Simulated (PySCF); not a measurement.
## [Ho(CO3)]+ at several levels of theory

Computed with PySCF 2.14.0 (density fitting, no spin-orbit coupling) at the geometry relaxed with PBE0:

```xyz
5
[Ho(CO3)]+ (singlet in the valence; each metal's 4f electrons, 10 of them, lie in its core potential, out of spins and levels)
Ho    0.0000    0.0000   -0.3918
O     1.0998    0.0000    1.2707
O    -1.0998    0.0000    1.2707
C     0.0000    0.0000    2.1064
O     0.0000    0.0000    3.2791
```

```tsv
level	basis	state	HOMO (eV)	gap (eV)	charge on Ho1 (e)	population of f-type functions on Ho1 (polarisation alone where 4f lies in the core)	dipole about the centre of mass (D)	largest force component (eV/Å)
PBE0	Ho lcecp-1-SVP with ECP56, O def2-SVP, C def2-SVP	singlet	-12.60	4.22	1.47	0.07	10.42	0.01
PBE0	Ho lcecp-1-TZVP with ECP56, O def2-TZVP, C def2-TZVP	singlet	-12.55	4.24	1.71	0.07	10.63	0.42
```

In the lcecp rows the 4f levels are missing from HOMO and gap, and the state counts the valence alone.

Charges are Mulliken's, which hang on the basis. The relaxation used the grid (50, 194), these runs (75, 302) or, all-electron (x2c bases, spin-free X2C Hamiltonian), (99, 590).

Problem. A further run in the first row's basis gives HOMO (eV) -11.31, gap (eV) 2.77, charge on Ho1 (e) 1.45, population of f-type functions on Ho1 (polarisation alone where 4f lies in the core) 0.07, dipole about the centre of mass (D) 10.18, largest force component (eV/Å) 0.56. Which level was it?
A. PBE
B. r2SCAN

Solution. B. The others give HOMO -11.04 eV (PBE).

In the first row's basis the gap widens with exact exchange: 1.9 to 2.8 eV for PBE, r2SCAN (none); 4.2 eV for PBE0 (a fixed share).

An lcecp potential fixes the number of 4f electrons, so in runs with it no electron can move into or out of that shell.

Timing: one of the runs behind this, made with PySCF (5 atoms in its input), took 5 s of wall time on 2 threads of Arm Neoverse V1. The host was shared with other jobs, which can slow a run.
